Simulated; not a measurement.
Species: Pa. Configuration: [Rn] 5f2 6d1 7s2 (the NIST ground configuration).

Method: Dirac Kohn-Sham, BLYP, spin-unpolarised, spherical densities, point nucleus; open shells are shared between the two j in proportion to 2j + 1; computed with a radial shooting solver on a logarithmic mesh with Libxc functionals.

Energy parts (eV):
part                       energy
total                  -742960.40
kinetic                 906493.89
electron-nucleus      -1914323.59
Hartree                 277669.83
exchange-correlation    -12800.53

Orbitals (lengths in bohr, moments of r in powers of bohr; r(90%) holds 90 % of the orbital's charge):
| orbital | occ. | eigenvalue (eV) | r(90%) | <r^4> | small-component weight |
|---|---|---|---|---|---|
| 1s1/2 | 2 | -112803.1 | 0.0256 | 2.070e-07 | 1.24e-01 |
| 2s1/2 | 2 | -20978.28 | 0.0908 | 0.00002827 | 2.93e-02 |
| 2p1/2 | 2 | -20216.94 | 0.0788 | 0.00001624 | 2.94e-02 |
| 2p3/2 | 4 | -16588.43 | 0.0922 | 0.00003016 | 2.49e-02 |
| 3s1/2 | 2 | -5274.084 | 0.221 | 0.001007 | 1.00e-02 |
| 3p1/2 | 2 | -4929.234 | 0.213 | 0.0008568 | 9.97e-03 |
| 3p3/2 | 4 | -4095.632 | 0.238 | 0.001345 | 8.66e-03 |
| 3d3/2 | 4 | -3549.259 | 0.213 | 0.0008545 | 8.56e-03 |
| 3d5/2 | 6 | -3379.253 | 0.220 | 0.0009729 | 8.23e-03 |
| 4s1/2 | 2 | -1332.937 | 0.467 | 0.02060 | 3.62e-03 |
| 4p1/2 | 2 | -1178.334 | 0.470 | 0.02107 | 3.51e-03 |
| 4p3/2 | 4 | -962.2316 | 0.521 | 0.03184 | 3.01e-03 |
| 4d3/2 | 4 | -715.9038 | 0.531 | 0.03372 | 2.80e-03 |
| 4d5/2 | 6 | -676.0722 | 0.546 | 0.03783 | 2.68e-03 |
| 4f5/2 | 6 | -352.6279 | 0.559 | 0.04151 | 2.34e-03 |
| 4f7/2 | 8 | -342.3615 | 0.567 | 0.04391 | 2.29e-03 |
| 5s1/2 | 2 | -293.0472 | 0.964 | 0.3809 | 1.15e-03 |
| 5p1/2 | 2 | -233.6873 | 1.01 | 0.4625 | 1.05e-03 |
| 5p3/2 | 4 | -183.3430 | 1.13 | 0.7065 | 8.82e-04 |
| 5d3/2 | 4 | -96.7649 | 1.30 | 1.238 | 6.92e-04 |
| 5d5/2 | 6 | -89.3516 | 1.34 | 1.408 | 6.55e-04 |
| 5f5/2 | 0.857143 | -2.4124 | 2.66 | 30.53 | 2.59e-04 |
| 5f7/2 | 1.14286 | -1.7181 | 2.80 | 40.86 | 2.44e-04 |
| 6s1/2 | 2 | -45.2436 | 2.15 | 9.374 | 2.76e-04 |
| 6p1/2 | 2 | -28.2986 | 2.44 | 15.65 | 2.19e-04 |
| 6p3/2 | 4 | -20.1243 | 2.81 | 27.18 | 1.68e-04 |
| 6d3/2 | 0.4 | -2.4858 | 5.12 | 313.6 | 6.05e-05 |
| 6d5/2 | 0.6 | -2.0279 | 5.52 | 424.8 | 5.28e-05 |
| 7s1/2 | 2 | -4.0227 | 6.08 | 592.1 | 3.51e-05 |

The highest occupied level is 5f7/2 at -1.718 eV. For comparison, the ionisation energy in NIST's Atomic Spectra Database is 5.9 eV (semi-empirical). In exact Kohn-Sham theory the highest level is minus the ionisation energy, but local and semilocal functionals leave it too shallow, through self-interaction and a potential that decays too fast; potentials with the right tail come closer.

Beside tabulated values, note that spin-unpolarised runs miss the spin-polarisation part of the exchange energy of open shells.

The calculation behind this took 0.19 s (wall time) on one thread (processor not recorded).
